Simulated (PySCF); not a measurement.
# Vertical ionisation of several complexes

Computed with PySCF 2.14.0, BP86, def2-SVP on the ligands and scalar-relativistic core potentials on the metal (def2; Stuttgart 1997 for actinides; CRENBL for Ra), no spin-orbit coupling, vacuum. One electron is taken off at the relaxed geometry; the lower of the one or two spin states computed is given. Charges are Mulliken's.

The compounds:

| compound | state | point group | M–first ligand (Å) |
| --- | --- | --- | --- |
| [Pb(CCH)2]2+ | singlet | D∞h | 1.998 |
| [W(Cp)(CO)2]2+ | quartet | Cs | 2.299 |
| [PbI2]2+ | singlet | D∞h | 2.683 |
| [Bi(NH2)]2+ | singlet | C2v | 2.053 |

Task: Order them by vertical ionisation energy, lowest first.
A. [Bi(NH2)]2+
B. [Pb(CCH)2]2+
C. [PbI2]2+
D. [W(Cp)(CO)2]2+

Result: D (18.88 eV), C (19.80 eV), B (20.88 eV), A (23.16 eV).

Task: What are the other results?

Result: 
| compound | ionisation energy (eV) | −ε(HOMO) (eV) | state after | change of charge on M (e) | spin on M after (e) |
| --- | --- | --- | --- | --- | --- |
| [Pb(CCH)2]2+ | 20.88 | 18.04 | doublet | 0.23 | -0.07 |
| [W(Cp)(CO)2]2+ | 18.88 | 16.12 | triplet | 0.23 | 1.96 |
| [PbI2]2+ | 19.80 | 17.15 | doublet | 0.18 | -0.06 |
| [Bi(NH2)]2+ | 23.16 | 19.66 | doublet | 0.60 | 0.06 |

One start shape was tried for each compound. Distances are means of the shortest metal–ligand contacts. Small gap, closed shell not tested for a spin-broken solution: [PbI2]2+. Open shells may have lower solutions than those found. Not shown here to be minima: [W(Cp)(CO)2]2+. Ligands: Cp cyclopentadienyl.

Timing: 12 timed runs behind this (inputs of 3 to 15 atoms) took 0.8 s to 19 min of wall time each (median 7.2 s), on 2 to 4 threads of various Arm Neoverse and Intel Xeon processors. The hosts were shared with other jobs.
